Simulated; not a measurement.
C28H12CoN4⁺, that is Co tetraethynylporphyrin with one electron fewer. Charge 1, multiplicity 3. Geometry PBE-D4/def2-SVP, that of the neutral doublet; atoms count from 1.

```xyz
45

C     3.9964    1.6399   -4.3135
C     3.1918    1.3088   -3.4492
C     2.2568    0.9256   -2.4411
C     2.3284    1.5470   -1.1827
C     3.3070    2.5569   -0.8693
C     3.0773    2.9288    0.4266
C     1.9626    2.1397    0.8853
N     1.4998    1.2883   -0.1038
C     1.4394    2.2501    2.1850
C     2.0331    3.1842    3.0863
C     2.5446    3.9883    3.8582
C     0.3540    1.4761    2.6295
C    -0.1837    1.5834    3.9618
C    -1.2178    0.6912    4.0344
C    -1.2969    0.0534    2.7450
N    -0.3297    0.5345    1.8786
C    -2.2544   -0.9301    2.4430
C    -3.1869   -1.3139    3.4532
C    -3.9885   -1.6428    4.3212
C    -2.3293   -1.5486    1.1832
C    -3.3102   -2.5558    0.8686
C    -3.0834   -2.9244   -0.4289
C    -1.9670   -2.1373   -0.8868
N    -1.5015   -1.2889    0.1039
C    -1.4433   -2.2477   -2.1862
C    -2.0377   -3.1791   -3.0900
C    -2.5462   -3.9801   -3.8671
C    -0.3548   -1.4768   -2.6290
C     0.1844   -1.5860   -3.9605
C     1.2212   -0.6969   -4.0321
C     1.2995   -0.0579   -2.7432
N     0.3301   -0.5366   -1.8777
H     4.7053    1.9325   -5.0751
H     4.0646    2.9193   -1.5713
H     3.6017    3.6690    1.0393
H     2.9967    4.6963    4.5382
H     0.1998    2.2646    4.7281
H    -1.8828    0.4666    4.8744
H    -4.6950   -1.9328    5.0860
H    -4.0674   -2.9189    1.5709
H    -3.6112   -3.6611   -1.0430
H    -2.9941   -4.6860   -4.5520
H    -0.2004   -2.2664   -4.7269
H     1.8880   -0.4753   -4.8716
Co   -0.0003   -0.0008    0.0003
```

Single mean-field runs in def2-SVP are fitted with def2-universal-jkfit. The charge 1 triplet is spin-contaminated (final ⟨S²⟩ up to 3.04, 2.00 for a pure state). At PBE0-D4/def2-SVP a singlet of charge 1 lies 0.07 eV below the triplet at the same geometry.

Estimate the Mulliken populations of the heavy atoms from the PBE0/def2-SVP orbitals of the program.


```json
{"atom": "C1", "charge (e)": "-0.37", "spin (α − β)": "0.28", "d electrons": "–"}
{"atom": "C2", "charge (e)": "0.28", "spin (α − β)": "-0.16", "d electrons": "–"}
{"atom": "C3", "charge (e)": "-0.02", "spin (α − β)": "0.40", "d electrons": "–"}
{"atom": "C4", "charge (e)": "0.15", "spin (α − β)": "0.08", "d electrons": "–"}
{"atom": "C5", "charge (e)": "0.01", "spin (α − β)": "0.13", "d electrons": "–"}
{"atom": "C6", "charge (e)": "0.02", "spin (α − β)": "-0.03", "d electrons": "–"}
{"atom": "C7", "charge (e)": "0.13", "spin (α − β)": "0.25", "d electrons": "–"}
{"atom": "N8", "charge (e)": "-0.40", "spin (α − β)": "0.07", "d electrons": "–"}
{"atom": "C9", "charge (e)": "0.03", "spin (α − β)": "0.03", "d electrons": "–"}
{"atom": "C10", "charge (e)": "0.27", "spin (α − β)": "-0.04", "d electrons": "–"}
{"atom": "C11", "charge (e)": "-0.35", "spin (α − β)": "0.08", "d electrons": "–"}
{"atom": "C12", "charge (e)": "0.13", "spin (α − β)": "0.25", "d electrons": "–"}
{"atom": "C13", "charge (e)": "0.02", "spin (α − β)": "-0.03", "d electrons": "–"}
{"atom": "C14", "charge (e)": "0.01", "spin (α − β)": "0.13", "d electrons": "–"}
{"atom": "C15", "charge (e)": "0.15", "spin (α − β)": "0.08", "d electrons": "–"}
{"atom": "N16", "charge (e)": "-0.40", "spin (α − β)": "0.07", "d electrons": "–"}
{"atom": "C17", "charge (e)": "-0.02", "spin (α − β)": "0.40", "d electrons": "–"}
{"atom": "C18", "charge (e)": "0.28", "spin (α − β)": "-0.16", "d electrons": "–"}
{"atom": "C19", "charge (e)": "-0.37", "spin (α − β)": "0.28", "d electrons": "–"}
{"atom": "C20", "charge (e)": "0.15", "spin (α − β)": "0.08", "d electrons": "–"}
{"atom": "C21", "charge (e)": "0.01", "spin (α − β)": "0.13", "d electrons": "–"}
{"atom": "C22", "charge (e)": "0.02", "spin (α − β)": "-0.03", "d electrons": "–"}
{"atom": "C23", "charge (e)": "0.13", "spin (α − β)": "0.25", "d electrons": "–"}
{"atom": "N24", "charge (e)": "-0.40", "spin (α − β)": "0.07", "d electrons": "–"}
{"atom": "C25", "charge (e)": "0.03", "spin (α − β)": "0.03", "d electrons": "–"}
{"atom": "C26", "charge (e)": "0.27", "spin (α − β)": "-0.04", "d electrons": "–"}
{"atom": "C27", "charge (e)": "-0.35", "spin (α − β)": "0.08", "d electrons": "–"}
{"atom": "C28", "charge (e)": "0.13", "spin (α − β)": "0.25", "d electrons": "–"}
{"atom": "C29", "charge (e)": "0.02", "spin (α − β)": "-0.03", "d electrons": "–"}
{"atom": "C30", "charge (e)": "0.01", "spin (α − β)": "0.13", "d electrons": "–"}
{"atom": "C31", "charge (e)": "0.15", "spin (α − β)": "0.08", "d electrons": "–"}
{"atom": "N32", "charge (e)": "-0.40", "spin (α − β)": "0.07", "d electrons": "–"}
{"atom": "Co45", "charge (e)": "0.81", "spin (α − β)": "-1.11", "d electrons": "7.40"}
```
Mulliken values depend strongly on the basis.

Where does the spin sit?

Summed by element: C 2.90, N 0.27, H -0.06, Co -1.11, of 2 unpaired in all. Largest on single atoms: Co45 -1.11, C17 0.40, C3 0.40.

And the Mayer bond orders between heavy atoms (over 0.3)?

N8–Co45 0.54 (1.98 Å); N16–Co45 0.54 (1.98 Å); N24–Co45 0.54 (1.98 Å); N32–Co45 0.54 (1.98 Å); C1–C2 2.37 (1.23 Å); C2–C3 1.06 (1.43 Å); C3–C4 1.20 (1.41 Å); C3–C31 1.20 (1.41 Å); C4–C5 1.17 (1.44 Å); C4–N8 1.29 (1.38 Å); C5–C6 1.53 (1.37 Å); C6–C7 1.17 (1.44 Å); C7–N8 1.19 (1.38 Å); C7–C9 1.27 (1.41 Å); C9–C10 1.03 (1.43 Å); C9–C12 1.27 (1.41 Å); C10–C11 2.42 (1.23 Å); C12–C13 1.17 (1.44 Å); C12–N16 1.19 (1.38 Å); C13–C14 1.53 (1.37 Å); C14–C15 1.17 (1.44 Å); C15–N16 1.29 (1.38 Å); C15–C17 1.20 (1.41 Å); C17–C18 1.06 (1.43 Å); C17–C20 1.20 (1.41 Å); C18–C19 2.37 (1.23 Å); C20–C21 1.17 (1.44 Å); C20–N24 1.29 (1.38 Å); C21–C22 1.53 (1.37 Å); C22–C23 1.17 (1.44 Å); C23–N24 1.19 (1.38 Å); C23–C25 1.27 (1.41 Å); C25–C26 1.03 (1.43 Å); C25–C28 1.27 (1.41 Å); C26–C27 2.42 (1.23 Å); C28–C29 1.17 (1.44 Å); C28–N32 1.19 (1.38 Å); C29–C30 1.53 (1.37 Å); C30–C31 1.17 (1.44 Å); C31–N32 1.29 (1.38 Å).
